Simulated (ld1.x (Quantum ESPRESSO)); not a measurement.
Scattering properties, PAW potential for plutonium

* Element: plutonium
* Generator: ld1.x (Quantum ESPRESSO) 7.5
* Type: PAW
* Functional: PBE
* Relativity: scalar-relativistic
* Frozen core: [Xe] 4f14 5d10
* Valence charge: 16
* Reference configuration: 5f5 6s2 6p6 6d1 7s2 7p0
* Partial waves: 6s (bound): rcut 2.25, rcutus 2.50 bohr; 7s (bound): rcut 2.25, rcutus 2.50 bohr; 6p (bound): rcut 3.00, rcutus 3.40 bohr; 7p (bound, empty): rcut 3.00, rcutus 3.40 bohr; 6d (bound): rcut 2.55, rcutus 2.80 bohr; 6d channel at 3.65 Ry: rcut 2.55, rcutus 2.80 bohr; 5f (bound): rcut 1.05, rcutus 1.40 bohr; 5f channel at 0.3 Ry: rcut 1.05, rcutus 1.40 bohr
* Local potential: all-electron potential smoothed inside 1.85 bohr (lloc = -2)
* Core correction: Bessel-smoothed model core inside 1.15 bohr
* Augmentation charge: BESSEL, radius 0.95 bohr

The phase is arctan(r·u′/u) with u = r·R(r), unwrapped; energies in Ry, scanned from -6 to 5 Ry. A pole is an energy at which the radial function vanishes at the test radius. The pseudo phase is shifted by a multiple of π to meet the all-electron one at the reference energy, and phase errors are pseudo minus all-electron; the curves can meet again beyond the range given. Levels narrower than the energy grid can be missing from the lists of poles.

**Question.** For each channel, where are the poles, and over which energies does the pseudopotential scatter like the atom?

**Answer.**

```
channel  radius (bohr)  reference energy (Ry)  poles, all-electron       poles, pseudo  unbroken range about the reference energy with phases within 0.05 rad  phase error 1 Ry above the reference energy (rad)
      s           3.72                  -0.32          -3.81, 0.74   -3.81, 0.73, 3.56                                                              below 1.9                                             -0.003
      p           3.72                  -0.08          -1.77, 1.90  -2.24, -1.78, 1.67                                                            -1.8 to 0.3                                             -0.040
      d           3.72                  -0.16           0.24, 3.75          0.24, 3.75                                                        the whole range                                             -0.002
      f           3.72                  -0.38          -0.35, 2.38         -0.35, 2.38                                                        the whole range                                             -0.000
```

The ghost test of this file was not conclusive. Its overlap operator is not positive definite in a basis up to 400 Ry (lowest eigenvalue p -0.24), so the file is unfit for use: the generalised eigenproblem breaks down once the basis is large enough, and its test numbers describe a broken file.

Phases in the s channel:

```csv
E (Ry),all-electron,pseudo
-6.00,1.454,1.454
-5.74,1.452,1.452
-5.48,1.448,1.448
-5.22,1.445,1.445
-4.96,1.441,1.441
-4.70,1.436,1.436
-4.44,1.431,1.431
-4.18,1.425,1.425
-3.92,1.411,1.411
-3.66,-1.719,-1.719
-3.40,-1.730,-1.730
-3.14,-1.739,-1.739
-2.88,-1.750,-1.750
-2.62,-1.762,-1.762
-2.36,-1.776,-1.776
-2.10,-1.794,-1.794
-1.84,-1.818,-1.818
-1.58,-1.850,-1.850
-1.32,-1.899,-1.899
-1.06,-1.979,-1.979
-0.80,-2.141,-2.142
-0.54,-2.593,-2.593
-0.28,-3.732,-3.732
-0.02,-4.347,-4.347
0.24,-4.553,-4.554
0.50,-4.653,-4.654
0.76,-4.715,-4.718
1.02,-4.763,-4.768
1.28,-4.806,-4.815
1.54,-4.851,-4.868
1.80,-4.904,-4.940
2.06,-4.979,-5.074
2.32,-5.106,-5.467
2.58,-5.391,-6.894
2.84,-6.202,-7.536
3.10,-7.132,-7.714
3.36,-7.470,-7.803
3.62,-7.610,-7.867
3.88,-7.686,-7.930
4.14,-7.734,-8.012
4.40,-7.768,-8.168
4.66,-7.794,-8.718
4.92,-7.815,-10.229
```

Time and hardware: the run behind this took 2.5 s of wall time on one thread (processor not recorded).
